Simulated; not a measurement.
PBE against PBE0 for Al(Et)3, multiplicity 1. Each level is taken at its own relaxed geometries (where no basis is named, def2-SVP; DFT functionals carry a dispersion term only where D3 is named).

The structure compared is the lowest at PBE0 among those that both levels reach and that pass the checks made (modes over 15 cm⁻¹, clear bonding, no singlet with degenerate open orbitals and, where defined, T1 under 0.022 for singlets or 0.03 for open shells and <S²> within 0.1 of the pure value). Its geometry at PBE0:

```xyz
22

Al    -0.1772    -0.1026     0.3627
C      1.4318     0.1583    -0.7545
C      1.2949     0.5224    -2.2323
H      2.0377    -0.7625    -0.6420
H      2.0382     0.9247    -0.2302
H      0.7449     1.4663    -2.3750
H      0.7442    -0.2481    -2.7961
H      2.2725     0.6427    -2.7296
C     -2.0389     0.2239    -0.2158
C     -2.3161     0.9562    -1.5287
H     -2.5423     0.7414     0.6241
H     -2.5268    -0.7719    -0.2308
H     -1.8800     0.4310    -2.3932
H     -1.8882     1.9721    -1.5320
H     -3.3953     1.0652    -1.7308
C      0.0739    -0.7336     2.2194
C      1.4781    -1.1653     2.6435
H     -0.6495    -1.5528     2.3981
H     -0.2874     0.0788     2.8814
H      2.2138    -0.3542     2.5158
H      1.8452    -2.0153     2.0450
H      1.5264    -1.4766     3.7009
```
Charge 0, spin multiplicity 1.

```tsv
quantity	PBE	PBE0	PBE − PBE0
mean C–Al bond (Å)	1.989	1.977	+0.012
mean C–C bond (Å)	1.537	1.529	+0.009
mean C–H bond (Å)	1.113	1.105	+0.008
highest mode (cm⁻¹)	3045	3135	-90
harmonic zero-point energy (kcal/mol)	117.49	121.27	-3.78
```

The ab initio and DFT runs are restricted. Only some starts were tried; other isomers or loose complexes may lie lower. Modes are matched by rank, not by symmetry. 

PBE0 is itself an approximate functional, so these are differences between two approximations. Differences are taken before rounding.
Bonds are judged by distance (1.2 times the sum of covalent radii, 1.32 for bridging hydrogen, 1.5 where pieces are held stiffly; atoms across a flat four-ring of two O, N, S or halogen bridges, and doubly bridged s-block atoms, are not joined).
